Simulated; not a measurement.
`F[SiH]1BO1`. Charge 0, multiplicity 1.

```xyz
6

F    -0.495   -1.845   -0.767
Si   -0.221   -0.667    0.267
B     0.757    0.881   -0.175
O    -0.580    0.882   -0.388
H    -1.039   -0.964    1.458
H     1.578    1.712   -0.395
```

(1) List the harmonic frequencies (cm⁻¹, unscaled) at PBE0-D4/def2-TZVP. (Best estimate.)

(2) Is this a minimum?

(3) Give the ideal-gas thermochemistry at 298.15 K and 1 bar (rigid rotor, harmonic oscillator; point group C1, symmetry number 1).

(4) And at 400, 500, 600, 800 and 1000 K?

(5) Rotational constants (cm⁻¹)?

Answers

(1) The program gave: 267, 273, 550, 662, 738, 751, 845, 929, 1015, 1307, 2273, 2698.

(2) Yes, all 12 modes are real.

(3) Zero-point energy 73.6 kJ/mol; H(298) − E = 87.7 kJ/mol; entropy 285.3 J/(mol·K), of which translation 162.9, rotation 101.5, vibration 21.0; G(298) − E = 2.6 kJ/mol.

(4) 
```tsv
T (K)	H − E (kJ/mol)	S (J/mol/K)	G − E (kJ/mol)
400	95.4	307.5	-27.6
500	104.1	326.9	-59.3
600	113.6	344.2	-92.9
800	134.3	373.9	-164.8
1000	156.7	398.8	-242.1
```

(5) 0.5928, 0.1553, 0.1522.

Wall-clock times of runs on this molecule (6 atoms): PBE0-D4/def2-TZVP relaxation, 26 s; PBE0-D4/def2-TZVP vibrational analysis, 62 s. They ran on 2 threads of Arm Neoverse V1. The hosts were shared, and the program was a development build.
